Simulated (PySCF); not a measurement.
PySCF was given this input:
```python
from pyscf import gto, scf, dft

mol = gto.Mole()
mol.atom = '''
    Si   -1.058468    0.091799    0.221558
    P     1.099533   -0.072406   -0.339917
    H    -1.783741   -0.885060   -0.589350
    H    -1.478363    1.454937   -0.099984
    H    -1.306348   -0.172699    1.640990
    H     1.320502   -1.267441    0.319932
    H     1.573497    0.671163    0.725354
'''
mol.basis = '6-31g'
mol.charge = 0
mol.spin = 2
mol.verbose = 4
mol.build()

mf = dft.UKS(mol)
mf.xc = 'pbe'
mf.kernel()
```

**Question.** What number of basis functions does PBE/6-31G in PySCF give?

**Answer.** 36

**Question.** What total energy does PBE/6-31G give?

**Answer.** -633.1946 Eh

**Question.** What HOMO energy does PBE/6-31G give?

**Answer.** -1.02 eV

**Question.** What <S^2> does PBE/6-31G give?

**Answer.** 2.003

**Question.** What dipole moment does PBE/6-31G give?

**Answer.** 2.86 D

These values belong to a triplet of silylphosphine (`mol.spin = 2`), an excited state: the molecule's ground state is a closed-shell singlet. The HOMO is the highest occupied spin-up level. The triplet on which the SCF converged isn't shown to be the lowest one.
